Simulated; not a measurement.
A set of 12 reactions (ligand exchange), with CCSD(T)/CBS values in kJ/mol:

| reaction | ΔE |
| --- | --- |
| `B[SiH2]C=O` + `N[SiH3]` → `B[SiH2]N[SiH3]` + `C=O` | -71.5 |
| `[SiH3][CH2][InH2]` + H₂S → `[SH][InH2]` + `C[SiH3]` | -109.7 |
| `[SiH3][SiH2][CH2][GaH2]` + `[OH][Ga]([OH])[Cl]` → `[OH][Ga]([Cl])[O][SiH3]` + `[SiH3][CH2][GaH2]` | -95.8 |
| `[SiH3]C1C[AsH]1` + `C=N[SiH2]N` → `C=N[SiH2]N[SiH3]` + `C1C[AsH]1` | -46.2 |
| `CC[Se][SiH3]` + `OB(O)[SiH3]` → `OB([SiH3])O[SiH3]` + `CC[SeH]` | -39.2 |
| `B[Se][SiH2]F` + `[AlH2][SH]` → `F[SiH2][S][AlH2]` + `B[SeH]` | -12.4 |
| `NB[SiH2]O` + `C=C[SiH2]N` → `C=C[SiH2]N[SiH2]O` + `BN` | -104.7 |
| `O[SiH2]C(O)(F)F` + `OC(O)F` → `O[SiH2]OC(O)F` + `OC(F)F` | -141.9 |
| `BO[SiH](O)F` + `CC=N` → `BN=CC` + `O[SiH](O)F` | 11.2 |
| `[CH3][AlH][SnH3]` + `C[SiH2]O` → `[CH3][AlH][O][SiH2]C` + `[SnH4]` | -119.4 |
| `C[O][AlH][Cl]` + `BCO` → `BC[O][AlH][Cl]` + CH₃OH | 1.6 |
| `[F][Sb]([SiH3])[SiH3]` + `[OH][Al]([O][SiH3])[O][SiH3]` → `[SiH3][O][Al]([O][SiH3])[O][SiH3]` + `[F][SbH][SiH3]` | -70.5 |

Calculated with an electronic-structure code (gas phase, PBE0-D4/def2-TZVP geometries, no zero-point term in ΔE). CCSD(T)/CBS is the MP2 limit (def2-TZVPP, def2-QZVPP) plus CCSD(T) − MP2 in def2-TZVPP, frozen cores. This one scheme is used for every species. DFT in def2-TZVPP. B3LYP here is the variant with VWN-RPA as its local correlation; programs differ in this. Elements past krypton have def2 core potentials. For As, Ga, In, Sb, Se, Sn outer-core shells are correlated without core-valence functions, which leaves a few kJ/mol of doubt a bond. Scalar relativity is left out up to krypton. One conformer a species, not always the lowest. Close contacts that the SMILES don't draw, and that count in the energies: O···B 1.68 Å in `BCO`.

(1) Give the mean, mean absolute and largest difference (level minus CCSD(T)/CBS, kJ/mol) for: r2SCAN-D4, B3LYP-D4, ωB97M-V, PBE, r2SCAN, PBE0, MP2/def2-TZVPP, CCSD/def2-TZVPP, CCSD(T)/def2-TZVPP, HF/def2-QZVPP, MP2/def2-QZVPP, SCS-MP2/def2-QZVPP, HF/CBS(def2), MP2/CBS(def2). (An estimate is asked.)

The largest T1 diagnostic in the set is 0.016, for `B[SiH2]C=O` (customary mark 0.02).

CCSD(T)/CBS is a level of theory with its own doubt, and the functionals carry their triple-zeta basis error, so these figures describe this set and don't rank the functionals.

Results:

(1) The calculation gave: 
```csv
level,mean,mean absolute,largest
r2SCAN-D4,-0.1,5.5,-15.1
B3LYP-D4,-3.0,4.3,-10.4
ωB97M-V,-1.9,3.0,-8.1
PBE,9.7,15.4,27.8
r2SCAN,0.2,5.8,-15.1
PBE0,5.2,9.3,17.7
MP2/def2-TZVPP,-2.9,4.4,-8.6
CCSD/def2-TZVPP,-3.3,4.3,-11.3
CCSD(T)/def2-TZVPP,-1.5,2.8,-7.2
HF/def2-QZVPP,-15.5,19.5,-39.5
MP2/def2-QZVPP,-2.4,3.6,-8.4
SCS-MP2/def2-QZVPP,-4.6,5.4,-13.6
HF/CBS(def2),-15.7,19.6,-39.8
MP2/CBS(def2),-1.4,3.3,-8.1
```

Wall times of runs on species here (3 to 16 atoms): PBE0-D4/def2-TZVPP single point (48 runs), 0.25 to 6.5 s each on 2 to 8 threads, plus one NVIDIA H100 GPU for 2 of the runs; B97M-V/def2-TZVPP single point (39 runs), 0.55 to 21 s each on 2 to 8 threads, plus one NVIDIA H100 GPU for one of the runs; MP2/def2-QZVPP single point (36 runs), 6 to 51 s each on 2 to 8 threads, plus one NVIDIA H100 GPU for 4 of the runs; PBE0-D4/def2-TZVP vibrational analysis (39 runs), 2.9 s to 6 min each on 2 to 8 threads, plus one NVIDIA H100 GPU for one of the runs. They ran on various AMD EPYC, Arm Neoverse and Intel Xeon processors (where recorded). Some hosts and some GPUs were shared, and the program was a development build.
